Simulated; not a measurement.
Basis sets compared for trans-V(H2O)2(ox)2 (C4H4O10V). Charge 0, multiplicity 2. Geometry PBE-D4/def2-SVP. The program on 2 threads of AMD EPYC 7R13 on a shared host and a share (18 GiB) of an NVIDIA H100 80GB HBM3; times are rough, and most runs start from earlier orbitals.

```xyz
19

C    -0.3406   -2.7897   -0.3405
C    -0.0762   -2.5136    1.1921
C    -0.0031    2.7607    0.3195
C     0.4068    2.5363   -1.1896
O    -2.0619    0.2637   -0.2850
O     2.0843   -0.2995    0.0181
O    -0.4296   -1.6143   -0.9872
O    -0.4525   -3.8879   -0.8220
O    -0.0687   -3.3762    2.0347
O     0.1254   -1.2034    1.3778
O    -0.2286    1.5741    0.8993
O    -0.0879    3.8467    0.8361
O     0.5690    3.4260   -1.9852
O     0.5513    1.2194   -1.4108
V     0.0120   -0.0178   -0.1009
H    -2.4778    0.6102    0.5302
H    -2.5400   -0.5409   -0.5679
H     2.4140   -0.3739    0.9362
H     2.6042    0.3800   -0.4549
```

Single mean-field runs in def2-TZVP are fitted with def2-universal-jkfit. Another isomer (doublet) lies 0.25 eV lower at PBE0-D4/def2-TZVP; other spin states weren't run for this one.

Binding counts from free atoms (C triplet, O triplet, V quartet, H doublet) in the same basis, without a counterpoise term.

```csv
level,functions,energy (Eh),HOMO (eV),LUMO (eV),binding per atom (eV),wall time
PBE-D4/def2-SVP,247,-1849.3875,-5.61,-5.05,–,2.4 s
PBE0-D4/def2-SVP,247,-1849.3209,-7.87,-4.83,4.98,2.8 s
```

(1) Estimate the rows for PBE-D4/def2-TZVP (with forces), PBE0-D4/def2-TZVP.

Answers

(1) 
```csv
level,functions,energy (Eh),HOMO (eV),LUMO (eV),binding per atom (eV),wall time
PBE-D4/def2-TZVP (with forces),503,-1850.5701,-5.81,-5.24,–,3.6 s
PBE0-D4/def2-TZVP,503,-1850.5031,-8.02,-4.80,–,3.5 s
```
